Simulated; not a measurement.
Reaction (isomerisation): `N=C[Te][SiH3]` → `C1N[SiH2][Te]1`

Isolated molecules relaxed with PBE0-D4/def2-TZVP; ΔE leaves out vibrations. CCSD(T)/CBS is the MP2 limit (def2-TZVPP, def2-QZVPP) plus CCSD(T) − MP2 in def2-TZVPP, frozen cores. Functionals use def2-TZVPP. B3LYP here is the variant with VWN-RPA as its local correlation; programs differ in this. Elements past krypton have def2 core potentials. For Te outer-core shells are correlated without core-valence functions, which leaves a few kJ/mol of doubt a bond. One conformer a species, not always the lowest.

`N=C[Te][SiH3]`:

Z-matrix (Å, degrees):
```
Si
Te 1 2.490
H 1 1.482 2 106.3
H 1 1.485 2 111.7 3 120.4
H 1 1.487 2 109.5 3 -119.1
C 2 2.143 1 95.0 3 166.2
N 6 1.253 2 131.2 1 -4.1
H 6 1.092 2 109.9 1 176.1
H 7 1.019 6 114.7 2 -0.4
```

`C1N[SiH2][Te]1`:

Cartesian coordinates in Å:
```
C -1.124 0.256 -0.552
N 0.299 0.498 -0.489
Si 1.009 -0.452 0.749
Te -1.337 -1.211 1.064
H -1.458 -0.198 -1.488
H -1.735 1.131 -0.318
H 0.703 1.147 -1.143
H 2.003 -1.470 0.306
H 1.641 0.299 1.870
```

CCSD(T)/CBS gives -0.94 eV.

Task: Another level gave -0.80 eV. Which?
A. MP2/def2-TZVPP
B. r2SCAN-D4/def2-TZVPP
C. ωB97M-V/def2-TZVPP
D. B3LYP/def2-TZVPP

Result: B. r2SCAN-D4 -0.80, MP2/def2-TZVPP -1.02, B3LYP -0.73, ωB97M-V -0.97 eV.

Largest T1 diagnostic among the species: 0.014.

From PBE to PBE0 (25 % exact exchange), in def2-TZVPP and without D4, ΔE moves by −0.22 eV.

CCSD(T)/CBS has its own doubt, a few kJ/mol and more with outer-core shells, so smaller differences from it don't rank the levels.

Wall times of runs on species here (9 atoms): PBE0-D4/def2-TZVPP single point (2 runs), 2 to 2.1 s each; r2SCAN-D4/def2-TZVPP single point (2 runs), 3.5 to 3.7 s each; wB97M-V/def2-TZVPP single point (2 runs), 7.5 to 8 s each; MP2/def2-QZVPP single point (2 runs), 12 to 13 s each; PBE0-D4/def2-TZVP relaxation (2 runs), 17 to 52 s each; CCSD(T)/def2-TZVPP single point (2 runs), 86 to 88 s each. They ran on 4 threads of Arm Neoverse V2. The hosts were shared, and the program was a development build.
